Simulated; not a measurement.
Basis sets compared for trans-Si(OMe2)2Cl4 (C4H12Cl4O2Si). The state is a singlet with charge 0. Geometry r2SCAN-D4/def2-SVP. The program on 2 threads of AMD EPYC 7R13 on a shared host and a share (18 GiB) of an NVIDIA H100 80GB HBM3; times are rough, and most runs start from earlier orbitals.

```xyz
23

Si    0.053   -0.053    0.030
O     1.153    1.422    0.756
C     0.579    2.628    1.293
C     2.553    1.564    0.453
H    -0.449    2.400    1.588
H     0.593    3.417    0.526
H     1.173    2.921    2.172
H     2.682    2.294   -0.361
H     3.063    1.900    1.369
H     2.926    0.582    0.149
O    -1.013   -1.561   -0.676
C    -1.723   -1.493   -1.927
C    -1.458   -2.651    0.153
H    -1.257   -0.707   -2.527
H    -2.781   -1.258   -1.738
H    -1.619   -2.468   -2.426
H    -2.501   -2.479    0.458
H    -1.365   -3.578   -0.431
H    -0.804   -2.686    1.029
Cl    1.146    0.015   -1.849
Cl   -1.053   -0.108    1.903
Cl   -1.387    1.375   -0.767
Cl    1.488   -1.476    0.824
```

Single mean-field runs in def2-TZVP are fitted with def2-universal-jkfit.

Binding counts from free atoms (Si triplet, O triplet, C triplet, H doublet, Cl doublet) in the same basis, without a counterpoise term.

```
           level  functions  energy (Eh)  HOMO (eV)  LUMO (eV)  binding per atom (eV)  wall time
 PBE-D4/def2-SVP        234   -2438.3669      -5.57      -1.14                   3.83      2.2 s
PBE0-D4/def2-SVP        234   -2438.5850      -7.02      -0.19                   3.77      2.3 s
```

Task: Estimate the rows for PBE-D4/def2-TZVP, PBE0-D4/def2-TZVP (with forces).

Result: 
| level | functions | energy (Eh) | HOMO (eV) | LUMO (eV) | binding per atom (eV) | wall time |
| --- | --- | --- | --- | --- | --- | --- |
| PBE-D4/def2-TZVP | 443 | -2439.4596 | -5.87 | -1.56 | 3.79 | 2.6 s |
| PBE0-D4/def2-TZVP (with forces) | 443 | -2439.6616 | -7.23 | -0.58 | 3.73 | 3.4 s |
